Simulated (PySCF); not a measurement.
Job file and geometry (Å, from GFN2-xTB) of an NMR shielding run on SMILES ClB(Cl)[C@@H]1BCCCC1, C₅H₁₀B₂Cl₂, GIAO PBE0/pcSseg-1 NMR shielding, non-relativistic, gas phase (PySCF); density fitting, a coarse starting grid and PySCF grid level 2 are the driver's defaults:

```
$ OMP_NUM_THREADS=1 python probes_run.py task.json out

{"job": {"kind": "nmr", "xc": "PBE0", "basis": "pcSseg-1"}, "charge": 0, "multiplicity": 1}
Cl     1.829722    -0.141884     2.492875
B      2.211421     0.078401     0.830693
Cl     3.732885     0.807199     0.461432
C      1.219888    -0.342575    -0.332404
B      0.601000     0.994950    -0.926277
C     -0.903160     1.345349    -0.660907
C     -1.794759     0.164741    -0.262132
C     -1.075068    -0.761876     0.711332
C      0.156118    -1.388595     0.062540
H      1.847799    -0.763973    -1.126410
H      1.297601     1.741161    -1.500606
H     -1.362802     1.888762    -1.489619
H     -0.884178     2.061274     0.171077
H     -2.721693     0.527622     0.187953
H     -2.063706    -0.400352    -1.157420
H     -1.753897    -1.556162     1.028898
H     -0.776558    -0.201916     1.598117
H     -0.158358    -1.917697    -0.839658
H      0.587942    -2.125178     0.743055
```

Task: Write the output of this run.

Result: 
```
coarse grid: 17056 points
cycle   1  E = -1165.9508165765  dE =  1.094e+00  |g| = 4.760e-01  |ddm| = 3.898e+00
cycle   2  E = -1165.9313876496  dE =  1.943e-02  |g| = 5.664e-01  |ddm| = 9.387e-01
cycle   3  E = -1166.0134402972  dE = -8.205e-02  |g| = 5.526e-02  |ddm| = 5.482e-01
cycle   4  E = -1166.0141420902  dE = -7.018e-04  |g| = 1.725e-02  |ddm| = 8.044e-02
cycle   5  E = -1166.0142062466  dE = -6.416e-05  |g| = 4.700e-03  |ddm| = 2.113e-02
cycle   6  E = -1166.0142112690  dE = -5.022e-06  |g| = 1.779e-03  |ddm| = 5.867e-03
final grid: 155672 points
cycle   7  E = -1166.0629739864  dE = -5.831e-05  |g| = 1.019e-02  |ddm| = 3.547e-02
cycle   8  E = -1166.0629560247  dE =  1.796e-05  |g| = 1.308e-02  |ddm| = 2.177e-02
cycle   9  E = -1166.0630005465  dE = -4.452e-05  |g| = 9.992e-04  |ddm| = 1.288e-02
cycle  10  E = -1166.0630007121  dE = -1.656e-07  |g| = 2.779e-04  |ddm| = 1.238e-03
cycle  11  E = -1166.0630007311  dE = -1.894e-08  |g| = 7.266e-05  |ddm| = 3.288e-04
cycle  12  E = -1166.0630007324  dE = -1.346e-09  |g| = 1.740e-05  |ddm| = 9.028e-05
cycle  13  E = -1166.0630007325  dE = -8.072e-11  |g| = 3.493e-06  |ddm| = 2.035e-05
converged SCF energy = -1166.0630007325

GIAO shielding tensors (ppm)
atom      isotropic    diamagn.    paramagn.     s11        s22        s33       span
  0 Cl     671.113    1147.943    -476.830    384.032    716.455    912.852    528.820
  1 B       39.840     189.355    -149.515     -4.036     40.367     83.189     87.225
  2 Cl     657.408    1146.319    -488.911    383.787    721.189    867.250    483.463
  3 C      128.417     254.830    -126.413     73.781    129.146    182.324    108.542
  4 B       11.711     188.705    -176.994    -63.375    -20.551    119.060    182.435
  5 C      155.288     250.543     -95.255    129.555    153.677    182.631     53.076
  6 C      159.786     246.585     -86.799    148.243    160.213    170.902     22.659
  7 C      157.368     247.545     -90.177    151.494    158.592    162.019     10.526
  8 C      155.877     245.850     -89.973    143.188    161.202    163.241     20.053
  9 H       28.647      30.511      -1.864     22.962     30.959     32.019      9.056
 10 H       23.765      29.667      -5.903     17.699     25.218     28.377     10.678
 11 H       29.446      29.309       0.137     24.350     28.217     35.771     11.421
 12 H       30.827      30.006       0.822     27.073     29.243     36.167      9.094
 13 H       29.738      29.708       0.030     24.591     28.003     36.621     12.029
 14 H       30.332      30.730      -0.398     26.231     28.661     36.103      9.872
 15 H       29.863      30.264      -0.401     24.808     28.320     36.462     11.654
 16 H       29.630      31.667      -2.037     24.313     30.049     34.527     10.214
 17 H       30.180      31.057      -0.877     25.650     28.577     36.314     10.664
 18 H       29.383      30.943      -1.560     25.373     28.722     34.053      8.680
```

Size and cost of the density-fitted run: 217 basis functions, 86 s wall time on 1 thread of an Arm Neoverse N1, shared host; peak memory 1.1 GiB.
